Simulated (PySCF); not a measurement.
C4H14B2, singlet, at a GFN2-xTB geometry. Base run: M062X/STO-3G run with PySCF.

Input for PySCF:
```python
from pyscf import gto, scf, dft

mol = gto.Mole()
mol.atom = '''
    B     0.92298698   -0.01271964   -0.00072421
    B    -0.92298698    0.01271964    0.00072421
    H     0.01321611    0.95939326   -0.00668840
    C     1.76717295   -0.01484870    1.36197088
    H     2.40576527   -0.89396417    1.43093355
    H     1.14819008   -0.00009016    2.25586230
    H     2.42975092    0.84721944    1.41879491
    C     1.76477195   -0.03382487   -1.36474219
    H     2.40325262   -0.91382284   -1.42258707
    H     2.42723826    0.82736077   -1.43472571
    H     1.14421571   -0.03150138   -2.25766101
    H    -0.01321611   -0.95939326    0.00668840
    C    -1.76477195    0.03382487    1.36474219
    H    -2.42723826   -0.82736077    1.43472571
    H    -2.40325262    0.91382284    1.42258707
    H    -1.14421571    0.03150138    2.25766101
    C    -1.76717295    0.01484870   -1.36197088
    H    -2.42975092   -0.84721944   -1.41879491
    H    -1.14819008    0.00009016   -2.25586230
    H    -2.40576527    0.89396417   -1.43093355
'''
mol.basis = 'sto-3g'
mol.verbose = 4
mol.build()

mf = dft.RKS(mol)
mf.xc = 'm062x'
mf.kernel()
```

Variants of this job, named by their change:

```
change                                     ΔE vs base (mEh)  grid points  electrons on the grid
-----------------------------------------  ----------------  -----------  ---------------------
base                                                  0.000       221880               47.99966
grids.becke_scheme = stratmann                       -0.020       221880               47.99965
grids.radi_method = mura_knowles                      0.007       211584               47.99966
grids.atom_grid = (75, 302)                          -0.004       292296               47.99966
grids.atom_grid = (150, 974)                         -0.050      1633368               48.00000
grids.atom_grid = (99, 590)                          -0.060       652368               48.00002
grids.prune = off                                    -0.004       347304               47.99969
grids.radi_method = gauss_chebyshev                  -0.023       216480               47.99966
grids.level = 0                                      -149.3        15200               48.01503
grids.prune = dft.gen_grid.treutler_prune             0.201       189696               47.99970
grids.level = 7                                      -0.054      1221352               48.00000
```
